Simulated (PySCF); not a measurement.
Caution: the restricted solution is unstable towards spin-unrestricted or complex orbitals, so a lower solution exists.

[Zr(OH)2] (charge 0, multiplicity 1)

These are B3LYP-D3(BJ)/def2-TZVP // r2SCAN-D4/def2-SVP (PySCF) values and carry that method's errors.

* **HOMO**: -4.20 eV
* **dipole moment**: 2.27 D
* **LUMO**: -2.07 eV
* **HOMO–LUMO gap**: 2.13 eV
* **mean distance from the central atom to its bonded neighbours**: 1.888 Å
* **coordination number**: 2
* **charge on the central atom (Mulliken)**: 0.72 e
* **total energy**: -198.8440 Ha
* **cost**: very roughly 19 core-seconds

Bonds (Å): Zr1–O2 1.888, Zr1–O4 1.888, O2–H3 0.961, O4–H5 0.961. Bond angles (°): O2–Zr1–O4 116.6, Zr1–O2–H3 157.5, Zr1–O4–H5 157.4.
